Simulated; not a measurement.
Two structures of C₃H₆OSi, closed shell, reached by relaxing down either side of one saddle point (PBE0-D4/def2-TZVP). Energies are electronic, without zero-point energy. Computed with an electronic-structure code (basis: def2-TZVPP and def2-QZVPP); correlated methods freeze the cores. Extrapolation: Hartree–Fock as exp(−7.88 √X), correlation as X^−2.97. First:

```
atom    x (Å)    y (Å)    z (Å)
  H1   2.0882   0.0231   2.0590
 Si2   1.4218   0.3248   0.7729
  C3  -0.3043  -0.5581   0.8199
  C4  -1.2442  -0.4643  -0.3134
  C5  -0.9716   0.2205  -1.4196
  O6  -0.5944  -1.1950   1.8119
  H7   1.2552   1.7940   0.6071
  H8   2.2371  -0.1796  -0.3648
  H9  -2.1835  -0.9964  -0.1847
 H10  -1.6724   0.2801  -2.2439
 H11  -0.0320   0.7509  -1.5443
```

Second:

| atom | x (Å) | y (Å) | z (Å) |
| --- | --- | --- | --- |
| H1 | 0.8271 | -1.5270 | 1.9502 |
| Si2 | 1.4247 | 0.8169 | 0.6152 |
| C3 | 0.1281 | -0.3820 | 0.5844 |
| C4 | -1.0899 | -0.2070 | -0.1873 |
| C5 | -1.1515 | 0.2774 | -1.4281 |
| O6 | 0.0072 | -1.4142 | 1.4592 |
| H7 | 1.5072 | 1.7064 | -0.5617 |
| H8 | 2.7085 | 0.3087 | 1.1628 |
| H9 | -2.0016 | -0.5349 | 0.3101 |
| H10 | -2.1032 | 0.4062 | -1.9285 |
| H11 | -0.2566 | 0.5495 | -1.9762 |

**Question.** Which bonds change from the first to the second?

**Answer.** C₃H₆OSi (C=CC(=O)[SiH3]) → C₃H₆OSi (C=CC(O)=[SiH2]); bonds formed: H1–O6; bonds broken: H1–Si2.

**Question.** Give the saddle point's structure and its height above each. (To be estimated.)

**Answer.** Computed: 2.425 eV above the first and 1.273 eV above the second (CCSD(T) at an estimated basis limit (MP2 extrapolated from triple and quadruple zeta, plus CCSD(T) − MP2 in triple zeta)).
```tsv
atom	x (Å)	y (Å)	z (Å)
H1	0.9188	-0.6131	2.1630
Si2	1.7032	0.4409	0.8227
C3	-0.0703	-0.3684	0.6738
C4	-1.1616	-0.4461	-0.2668
C5	-1.0635	0.1838	-1.4383
O6	-0.1833	-0.9732	1.7805
H7	1.4896	1.9032	0.5269
H8	2.4381	-0.0079	-0.4144
H9	-2.0423	-1.0210	0.0077
H10	-1.8590	0.1525	-2.1741
H11	-0.1696	0.7494	-1.6809
```

No T1 diagnostic of these runs exceeds 0.020. The restricted Hartree–Fock reference is unstable towards an unrestricted one at one or more of these structures. A large double-excitation amplitude points to some diradical character; no triplet was computed.

For scale, one of the runs: CCSD(T)/def2-TZVPP, 250 basis functions, launched by `dft run in.yaml --threads 4 --pin off --events-out ev --progress --plain --max-ram 9574MiB`. Time: 110 s of wall clock on 4 CPU threads of an Intel Xeon Platinum 8488C; the host was shared. Peak host memory: 5.4 GiB.
